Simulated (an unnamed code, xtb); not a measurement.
**Two isomers of C2H8GeOSi**

Structure I: `C=[CH][Ge@@H]([OH])[SiH3]`, a singlet. Structure II: `C=C[Si@@H](O)[GeH3]`, a singlet. Both are isolated molecules in the gas phase, relaxed with B3LYP-D3(BJ)/def2-SVP; each stands in its lowest conformer found.

**Question.** Estimate E(II) − E(I) at the level CCSD(T)/def2-SVP + ΔMP2/def2-TZVPP.

**Answer.** Calculated at CCSD(T)/def2-SVP + ΔMP2/def2-TZVPP: E(II) − E(I) = −71.2 kJ/mol, so structure II lies lower.

Level by level:

```
                             level               geometry  E(II) − E(I) (kJ/mol)  departure from the last row (kJ/mol)  job, with rough time for the two
             B3LYP-D3(BJ)/def2-SVP  B3LYP-D3(BJ)/def2-SVP                   −68.1                                  +3.1             optimisation, 2.9 min
                       HF/def2-SVP  B3LYP-D3(BJ)/def2-SVP                   −69.3                                  +1.9           part of the CCSD(T) run
                      MP2/def2-SVP  B3LYP-D3(BJ)/def2-SVP                   −65.2                                  +6.0           part of the CCSD(T) run
                  CCSD(T)/def2-SVP  B3LYP-D3(BJ)/def2-SVP                   −63.8                                  +7.4                      single point
CCSD(T)/def2-SVP + ΔMP2/def2-TZVPP  B3LYP-D3(BJ)/def2-SVP                   −71.2                                                      single point, 84 s
```

As drawn, II has 1 C–Si, 1 O–Si, 2 Ge–H in place of 1 C–Ge, 1 Ge–O, 2 Si–H.

The levels shown agree on the order. The largest departure from CCSD(T)/def2-SVP + ΔMP2/def2-TZVPP is that of CCSD(T)/def2-SVP, 7.4 kJ/mol. Levels run at GFN2-xTB geometries aren't shown. The last row adds to CCSD(T) the change of the MP2 difference between the two basis sets, here −7.4 kJ/mol.

With thermal terms from frequencies at re-optimised GFN2-xTB minima (ideal gas, soft modes damped towards free rotors, one conformer each, 298.15 K, 1 atm): on the last row, ΔE + ΔZPE = −67.3, ΔH = −68.6, ΔG = −65.9 kJ/mol.

The correlated steps freeze 17 core orbitals; the filled d shell of Ge is correlated, in a basis made for valence electrons. Programs: unnamed code, xtb 6.7.1; the last row on 2 threads of Arm Neoverse V1 on a shared host.

Wall time of the runs with 13 atoms in the input: unnamed code (10 runs), 0.32 s to 2 min each. They ran on 2 threads of Arm Neoverse V1. The times give a sense of scale. The machines were shared, and the unnamed code was a development build.
